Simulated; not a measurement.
Nudged elastic band run: BH6OSn, charge +1

Input:

```yaml
crystal:
  periodic: [false, false, false]
  atoms:
    - { symbol: B, position_ang: [-1.291543, 0.558098, -1.296074] }
    - { symbol: Sn, position_ang: [0.587545, 0.720636, -0.080811] }
    - { symbol: O, position_ang: [0.477823, -1.200818, 1.08244] }
    - { symbol: H, position_ang: [-2.047033, -0.352058, -1.084304] }
    - { symbol: H, position_ang: [-1.493947, 1.39683, -2.130935] }
    - { symbol: H, position_ang: [0.696602, 1.762201, 1.259802] }
    - { symbol: H, position_ang: [2.107522, 0.315256, -0.72539] }
    - { symbol: H, position_ang: [1.256088, -1.685393, 1.397019] }
    - { symbol: H, position_ang: [-0.293066, -1.514754, 1.578253] }
total_charge: 1
basis:
  gaussian: { orbitals: def2-SVP }
hamiltonian:
  xc: pbe0
  dispersion: d4
neb:
  order_check: false
  images: 7
  f_tol: 0.05
  max_iterations: 47
  initial_path: idpp
  final_atoms:
    - { symbol: B, position_ang: [-1.33411043, 0.60860994, -1.28177138] }
    - { symbol: Sn, position_ang: [0.59308712, 0.66974411, -0.13277651] }
    - { symbol: O, position_ang: [0.43304051, -1.17421937, 1.15105774] }
    - { symbol: H, position_ang: [-2.09653278, -0.29875221, -1.08781089] }
    - { symbol: H, position_ang: [-1.54395182, 1.49533432, -2.06376711] }
    - { symbol: H, position_ang: [0.80354063, 1.69901601, 1.20530576] }
    - { symbol: H, position_ang: [2.06785475, 0.19021734, -0.8323764] }
    - { symbol: H, position_ang: [0.23254002, -1.16337919, 2.09926024] }
    - { symbol: H, position_ang: [0.84452299, -2.02657295, 0.94287854] }
```

Launched with:

```bash
$ dft run input.yaml --threads 1 --pin off --max-ram 2048MiB --backend cpu --events-out ev --progress --plain --runs-dir out
```

Output, in part (warnings, iteration lines, the closing report on the highest movable image, with atoms numbered from 0):

```
NEB end point (image 0): max|allowed force component| = 4.997e-3 eV/Å (the criterion of neb.relax_end_points is 1.000e-2)
NEB end point (image 8): max|allowed force component| = 1.511e-2 eV/Å (the criterion of neb.relax_end_points is 1.000e-2)
NEB iter   1: max|band force component| = 6.060e-1 eV/Å  barrier→ = 0.0634 eV  barrier← = 0.0589 eV  Δτ_max = 0.1318 Å  (223 SCF iters)
NEB iter   2: max|band force component| = 1.956e-1 eV/Å  barrier→ = 0.0167 eV  barrier← = 0.0122 eV  CI = image 4  Δτ_max = 0.0900 Å  (191 SCF iters)
NEB iter   3: max|band force component| = 1.657e-1 eV/Å  barrier→ = 0.0061 eV  barrier← = 0.0016 eV  CI = image 3  Δτ_max = 0.0632 Å  (194 SCF iters)
NEB iter   4: max|band force component| = 7.952e-2 eV/Å  barrier→ = 0.0042 eV  barrier← = -0.0003 eV  CI = image 3  Δτ_max = 0.0290 Å  (190 SCF iters)
NEB iter   5: max|band force component| = 2.281e-2 eV/Å  barrier→ = 0.0032 eV  barrier← = -0.0013 eV  CI = image 3  Δτ_max = 0.0000 Å  (360 SCF iters)
Total energy: -8639.02068177 eV, -317.4781543167 hartree
Atom 0 at    -1.322336     0.632058    -1.185477 Å, force    -0.001742     0.020239    -0.007204 eV/Å
Atom 1 at     0.659841     0.668637    -0.138183 Å, force     0.013658     0.009113    -0.011196 eV/Å
Atom 2 at     0.446171    -1.155870     1.148506 Å, force    -0.013351    -0.014276     0.005000 eV/Å
Atom 3 at    -2.115157    -0.237672    -0.941313 Å, force     0.004151    -0.008149     0.001207 eV/Å
Atom 4 at    -1.540073     1.504925    -1.981138 Å, force    -0.009509    -0.006680     0.003995 eV/Å
Atom 5 at     0.962663     1.727182     1.156611 Å, force    -0.001733    -0.006923     0.002390 eV/Å
Atom 6 at     2.077602     0.153405    -0.922532 Å, force     0.002665    -0.001867     0.002277 eV/Å
Atom 7 at     1.104022    -1.490662     1.776331 Å, force     0.004952     0.006558     0.002443 eV/Å
Atom 8 at    -0.272741    -1.802004     1.087195 Å, force     0.000910     0.001985     0.001089 eV/Å
Dipole moment:    -0.183709    -0.629968     0.330747 e Å
```

The forces met the threshold. The highest image is an end point: on this band no image between the ends rises above it. Limits of this set-up: the dipole of an ion depends on the origin.

Final band (atoms are numbered from 1 in the order of the input):

| image | path coordinate (Å) | energy (eV) | dihedral B1–Sn2–O3–H9 (°) |
| --- | --- | --- | --- |
| 0 | 0.00 | 0.000 | -50 |
| 1 | 0.28 | 0.001 | -33 |
| 2 | 0.57 | 0.003 | -14 |
| 3 | 0.85 | 0.003 | 9 |
| 4 | 1.16 | 0.002 | 29 |
| 5 | 1.47 | 0.001 | 48 |
| 6 | 1.79 | 0.001 | 65 |
| 7 | 2.10 | 0.003 | 82 |
| 8 | 2.41 | 0.005 | 98 |

Run time: 4.1 min on 1 CPU thread of a shared host.
